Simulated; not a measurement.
All-electron atom: Ba in [Kr] 4d10 5s2 5p4 6s2 7s2 (not the ground configuration). Calculated with a radial shooting solver on a logarithmic mesh with Libxc functionals: Dirac Kohn-Sham, PBEsol, spin-unpolarised, spherical densities, finite nucleus; open shells are shared between the two j in proportion to 2j + 1; Fermi nuclear charge, rms radius 4.8378 fm.

Radial electron density D(r) = 4 pi r^2 rho(r):

r (bohr)  D(r) (e/bohr)
0.002381          10.17
0.002817          13.16
0.003305          16.69
0.003879          20.96
0.004588          26.30
0.005385          32.23
0.006319          38.88
0.007475          46.46
0.008772          53.88
0.01029           61.02
0.01218           67.51
0.01429           72.02
0.0169            74.38
0.01984           74.10
0.02328           71.71
0.02754           68.10
0.03232           65.47
0.03792           65.61
0.04486           70.16
0.05264           78.35
0.06178           87.78
0.07308           94.62
0.08576           94.50
0.1014            86.86
0.119             76.53
0.1397            69.80
0.1653            71.22
0.1939            78.05
0.2276            81.65
0.2692            73.78
0.3159            56.12
0.3737            37.27
0.4386            28.61
0.5147            29.58
0.6088            32.81
0.7145            30.82
0.8384            23.64
0.9918            15.27
1.164             9.994
1.366             7.361
1.616             5.649
1.896             4.018
2.243             2.500
2.632             1.628
3.089             1.218
3.654            0.9005
4.288            0.5655
5.032            0.3284
5.952            0.2883
6.985            0.3496
8.197            0.3648
9.697            0.2706
11.38            0.1343
13.46           0.04213
15.8           0.009648
18.54          0.001471
21.93         0.0001261

D(r) has 5 maxima, at r = 0.0180, 0.0792, 0.224, 0.629, 7.75 bohr, and minima at 0.0350, 0.148, 0.460, 5.63 bohr, inside which lie 2.03, 11.19, 28.92, 54.08 electrons.

The calculation behind this took 0.16 s of wall time on one thread (processor not recorded).
